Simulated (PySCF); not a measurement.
# Dipole moment and polarisability of `CC[C@H](C)BCBF`

C₅H₁₃B₂F.
SMILES with atom numbers: `[CH3:1][CH2:2][C@H:3]([CH3:4])[BH:5][CH2:6][BH:7][F:8]` (hydrogens: H9, H10, H11 on C1; H12, H13 on C2; H14 on C3; H15, H16, H17 on C4; H18 on B5; H19, H20 on C6; H21 on B7)

Structure used (PBE0-D3(BJ)/def2-SVP), in Å, numbered top down from 1:
```xyz
21
C5H13B2F angstrom
C     -2.2711    0.8425    0.6455
C     -1.4789   -0.4106    0.3071
C     -0.4757   -0.2070   -0.8261
C      0.2025   -1.5325   -1.2271
B      0.7404    0.7503   -0.5432
C      1.3314    1.0174    0.8829
B      2.5620    0.0757    1.0304
F      2.4463   -1.0463    1.7335
H     -1.6104    1.6669    0.9601
H     -2.8426    1.1982   -0.2270
H     -2.9877    0.6648    1.4617
H     -2.1782   -1.2215    0.0346
H     -0.9485   -0.7737    1.2057
H     -1.0144    0.1629   -1.7184
H      0.9213   -1.4044   -2.0519
H      0.7422   -1.9828   -0.3775
H     -0.5500   -2.2677   -1.5558
H      1.3385    1.1990   -1.5011
H      0.6146    0.8438    1.6983
H      1.7309    2.0468    0.8916
H      3.6402    0.2790    0.5170
```

Level: PBE0/def2-SVPD (PySCF), static field, nuclei fixed, core orbitals frozen in the response. The polarisability tensor in these axes (au):

```
x   96.95  0.26  1.02
y    0.26 85.89  3.23
z    1.02  3.23 84.66
```

Q: What are the eigenvalues, a third of the trace, and Δα (Δα² = ½Σ(αi − αj)² over the three pairs)?

A: Principal values 81.96, 88.48 and 97.06 au; mean 89.17 au = 13.21 Å³ = 14.70 × 10⁻⁴⁰ C²·m²/J; Δα = 13.12 au (15 % of the mean).

Q: What is the dipole moment, and where does it point?

A: (-0.79, 0.75, -0.31) D, 1.14 D in size, pointing from the negative to the positive side. Measured along this direction, the outermost atoms are F8 at the negative end and H10 at the positive end.

Q: What molar refraction does this α imply?

A: Lorentz–Lorenz: R = (4π/3)N_A α = 2.5225 cm³/(mol·Å³) × 13.21 Å³ = 33.3 cm³/mol, in the limit of long wavelengths.

Q: Traceless (Buckingham) quadrupole moment about the centre of nuclear charge: eigenvalues?

A: -5.28, -0.54, 5.81 D·Å. The values depend on the origin, since the dipole doesn't vanish. The electronic extent ⟨r²⟩ about the same centre is 1259 bohr², a root-mean-square distance of 2.38 Å for the 62 electrons.

Q: Form Σ f/ω² (atomic units) for the 6 lowest TDDFT singlets, given as eV and f, and set it beside the mean polarisability, which is this sum over all singlets: 5.25, 0.0191; 5.66, 0.0092; 6.13, 0.0011; 6.84, 0.0002; 6.98, 0.0165; 7.18, 0.0071.

A: They add up to 1.10 au, 1.2 % of the 89.17 au; the largest single term is 0.51 au, from the state at 5.25 eV. Terms in order: 0.51, 0.21, 0.02, 0.00, 0.25, 0.10 au. Higher excitations give the rest. The strengths listed sum to 0.053.

One conformer (not necessarily the lowest) at the PBE0-D3(BJ)/def2-SVP geometry, without solvent, vibrations or thermal averaging.

The TDDFT PBE0/def2-SVPD run behind this (21 atoms in its input) needed 1.7 min of wall time on one thread of Intel Xeon at 2.7 GHz, with a peak memory of 1.1 GiB. The host was shared with other jobs.
